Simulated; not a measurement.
Reactions of CH₈BNOSi, SMILES `N[SiH2]CBO`.

Calculated with an electronic-structure code (gas phase, PBE0-D4/def2-TZVP geometries, no zero-point term in ΔE). CCSD(T)/CBS is the MP2 limit (def2-TZVPP, def2-QZVPP) plus CCSD(T) − MP2 in def2-TZVPP, frozen cores. This one scheme is used for every species. DFT in def2-TZVPP. For Ge outer-core shells are correlated without core-valence functions, which leaves a few kJ/mol of doubt a bond. Scalar relativity is left out up to krypton. Each species was taken in one conformer, which may not be the lowest.

| reaction | PBE-D4 (kJ/mol) | ωB97M-V (kJ/mol) | CCSD(T)/CBS(def2) (kJ/mol) |
| --- | --- | --- | --- |
| `N[SiH2]CBO` + `[OH][GeH2][SH]` → `N[SiH2][GeH2][SH]` + `OBCO` | 115 | 132 | 131 |
| `N[SiH2]CBO` + `NCS` → `OBNCS` + `C[SiH2]N` | -107 | -106 | -104 |
| `N[SiH2]CBO` → `CNB[SiH2]O` | 62 | 77 | 71 |
| `N[SiH2]CBO` + `N[SiH](O)O` → `N[SiH2][Si](N)(O)O` + `CBO` | 9 | 28 | 25 |
| `N[SiH2]CBO` → `B[Si](C)(N)O` | 84 | 84 | 77 |
| `N[SiH2]CBO` + `NCN` → `NCN[SiH2]N` + `CBO` | -49 | -54 | -55 |
| `N[SiH2]CBO` + HCl → `OBCCl` + `N[SiH3]` | 66 | 70 | 71 |
| `N[SiH2]CBO` → `CBO` + `N[SiH]` | 157 | 158 | 164 |
| `N[SiH2]CBO` → `COB(N)[SiH3]` | 46 | 65 | 66 |
| `N[SiH2]CBO` + `N=C[SiH3]` → `N=C([SiH3])BO` + `C[SiH2]N` | 5 | 7 | 6 |

Largest T1 diagnostic: 0.015, for `N[SiH]`.

Wall-clock times of runs on species here: PBE0-D4/def2-TZVP vibrational analysis (17 runs), 1.5 s to 4.8 min each. They ran on 2 to 4 threads of various AMD EPYC, Arm Neoverse and Intel Xeon processors (where recorded). Some shared hosts; development build.
